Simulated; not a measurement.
Valence configurations of Rg I (all share [Rn]). Calculated with a radial shooting solver on a logarithmic mesh with Libxc functionals: scalar-relativistic Kohn-Sham, LDA (Slater exchange, Perdew-Wang correlation), spin-unpolarised, spherical densities, finite nucleus; Fermi nuclear charge, rms radius 6.05 fm (estimated from 0.836 A^(1/3) + 0.57 fm). Energies are relative to 5f14 6d10 7s1; eigenvalues in eV.

valence               E (eV)    e(5f)    e(6d)   e(7p)    e(7s)
5f14 6d10 7s1          0.000  -63.305   -6.614       -   -8.614
5f13 6d10 7s1 7p1     67.006  -73.837  -10.870  -2.251  -11.279
5f14 6d9 7s1 7p1       6.661  -67.498   -9.927  -2.257  -11.059
5f13 6d9 7s1 7p2      76.707  -78.011  -14.039  -3.261  -13.434
5f14 6d9.5 7s1 7p0.5   3.081  -65.440   -8.327  -1.677   -9.904
5f14 6d9 7s2          -1.769  -64.946   -7.595       -   -9.140
5f13 6d10 7p2         76.391  -76.079  -12.882  -3.122        -
5f14 6d9.5 7s1.5      -0.941  -64.107   -7.093       -   -8.871
5f14 6d8 7s1 7p2      15.357  -71.538  -12.960  -3.241  -13.145
5f14 6d10 7p1          8.029  -65.815   -8.933  -2.142        -

A standard periodic table (an extrapolation for this element) lists [Rn] 5f14 6d10 7s1 as the ground configuration; this level of theory puts 5f14 6d9 7s2 lower, by 1.769 eV. The energies are those of spherical spin-averaged densities, not of single terms.

Timing: 10 timed runs behind this took 0.19 to 0.29 s of wall time each (median 0.21 s), on one thread (processor not recorded).
